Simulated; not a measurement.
Reactions of BH₆NOSi (`BN[SiH2]O`).

Isolated molecules relaxed with PBE0-D4/def2-TZVP; ΔE leaves out vibrations. CBS: MP2 limit from def2 TZ/QZ plus the TZ coupled-cluster correction, frozen cores. This one scheme is used for every species. Functionals use def2-TZVPP. B3LYP here is the variant with VWN-RPA as its local correlation; programs differ in this. Elements past krypton have def2 core potentials. For Cd outer-core shells are correlated without core-valence functions, which leaves a few kJ/mol of doubt a bond. One conformer a species, not always the lowest.

```tsv
reaction	B3LYP-D4 (kJ/mol)	ωB97X-V (kJ/mol)	HF/CBS(def2) (kJ/mol)	ωB97M-V (kJ/mol)
`BN[SiH2]O` + `OC[Si](O)(O)O` → `BN[SiH2]CO` + `O[Si](O)(O)O`	-7	-7	-13	-7
`BN[SiH2]O` + `CN[SiH2]CCl` → `BN[SiH2]NC` + `O[SiH2]CCl`	0	0	1	0
`BN[SiH2]O` + CH₄ → `BN[SiH2]C` + H₂O	111	109	125	109
`BN[SiH2]O` + `[SiH3]Cl` → `O[SiH2][SiH2]Cl` + `BN`	60	63	85	68
`BN[SiH2]O` → `BN` + `O[SiH]`	233	249	244	234
`BN[SiH2]O` + `[OH][Cd][Cl]` → `BN[SiH2]Cl` + `[OH][Cd][OH]`	115	117	148	119
`BN[SiH2]O` + `[OH][AlH2]` → `O[SiH2][O][AlH2]` + `BN`	-78	-76	-91	-75
`BN[SiH2]O` + HCl → `BN[SiH2]Cl` + H₂O	1	1	6	0
`BN[SiH2]O` + H₂ → `BN[SiH3]` + H₂O	87	86	81	88
`BN[SiH2]O` + `C=C[Si](F)(F)F` → `BN[SiH2]C=C` + `O[Si](F)(F)F`	2	2	-4	1
```

(1) Give the CCSD(T)/CBS values in the same order. (Best estimate.)

Largest T1 diagnostic: 0.017, for `[OH][Cd][OH]`.

Answers

(1) The program gave: -9, 0, 106, 67, 244, 117, -74, -2, 86, -2 kJ/mol.

Wall-clock times of runs on species here (2 to 14 atoms): PBE0-D4/def2-TZVPP single point (25 runs), 0.05 to 5.5 s each; PBE0-D4/def2-TZVP vibrational analysis (21 runs), 0.15 s to 5 min each. They ran on 2 to 4 threads of various AMD EPYC, Arm Neoverse and Intel Xeon processors (where recorded). Some hosts were shared, so the times are rough. The program was a development build.
